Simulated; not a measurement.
Isolated molecules relaxed with PBE0-D4/def2-TZVP; ΔE leaves out vibrations. CCSD(T)/CBS is the MP2 limit (def2-TZVPP, def2-QZVPP) plus CCSD(T) − MP2 in def2-TZVPP, frozen cores. This one scheme is used for every species. Functionals use def2-TZVPP. One conformer a species, not always the lowest.

Consider the ligand exchange at the Si–N bond: `C=N[SiH](N)Cl` + HCl → `N[SiH](Cl)Cl` + `C=N`.

| level | ΔE (kJ/mol) |
| --- | --- |
| revPBE-D4 | -50.2 |
| B97M-V | -51.9 |
| PBE | -54.0 |
| revPBE | -57.3 |
| BLYP | -51.3 |
| CAM-B3LYP | -48.7 |
| RPA@PBE/def2-TZVPP | -47.8 |
| CCSD(T)/def2-TZVPP | -48.2 |

**Question.** What does CCSD(T)/CBS give? (Estimate.)

**Answer.** The calculation gave: -50.3 kJ/mol. The listed levels differ from it by 0.1, -1.6, -3.7, -7.0, -1.0, 1.6, 2.5, 2.1 kJ/mol.

**Question.** What do rigid-rotor, harmonic-oscillator terms from PBE0-D4/def2-TZVP frequencies (298.15 K, 1 bar) make of the CCSD(T)/CBS value? (An estimate is asked.)

**Answer.** Computed: ΔZPE = +10.6 kJ/mol, ΔH = -41.9 kJ/mol, ΔS = 15 J/(mol·K), ΔG = -46.5 kJ/mol.

Largest T1 diagnostic among the species: 0.012.

In def2-TZVPP, CCSD(T) changes the Hartree–Fock value by +3.8 kJ/mol (the triples alone add +0.5 kJ/mol) and MP2 changes it by +3.3 kJ/mol. Leaving LDA and LC-ωPBE aside and taking each functional with its dispersion term where it has one, the values, not all of them listed here, spread over 6.1 kJ/mol, from HSE06-D4 to BLYP-D4. LDA lies +9.3 kJ/mol from PBE without D4.

CCSD(T)/CBS has its own doubt, a few kJ/mol and more with outer-core shells, so smaller differences from it don't rank the levels.

Wall times of runs on species here (2 to 10 atoms): BLYP-D4/def2-TZVPP single point (4 runs), 0.2 to 1.9 s each on 2 to 4 threads; PBE0-D4/def2-TZVPP single point (4 runs), 0.2 to 2.9 s each on 2 to 4 threads; CCSD(T)/def2-QZVPP single point (2 runs), 0.95 to 21 s each on 2 threads; PBE0-D4/def2-TZVP vibrational analysis (4 runs), 1.5 s to 2.2 min each on 2 to 4 threads. They ran on AMD EPYC 7R13 or Arm Neoverse V2 (where recorded). Some hosts were shared, so the times are rough. The program was a development build.
